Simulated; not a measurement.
Reactions of `N=C(O)CCO`.

Isolated molecules relaxed with PBE0-D4/def2-TZVP; ΔE leaves out vibrations. CCSD(T)/CBS adds triple-zeta CCSD(T) − MP2 to the extrapolated MP2 energy (def2 sets, frozen cores). This one scheme is used for every species. Each species was taken in one conformer, which may not be the lowest.

Q: Order these by ΔE at CCSD(T)/CBS, lowest first. (An estimate is asked.)
A. `N=C(O)CCO` + H₂ → `CCO` + `N=CO`
B. `N=C(O)CCO` + `BB` → `BBC(=N)O` + `CCO`
C. `N=C(O)CCO` + `CCC` → `CC(C)CCO` + `N=CO`

A: A (-33.2 kJ/mol), B (-1.2 kJ/mol), C (+20.3 kJ/mol).

Largest T1 diagnostic: 0.015, for `BBC(=N)O`.

Wall-clock times of runs on species here: PBE0-D4/def2-TZVP vibrational analysis (6 runs), 0.15 s to 2.4 min each. They ran on 2 threads of Arm Neoverse V1 or Arm Neoverse V2 (where recorded). Some shared hosts; development build.
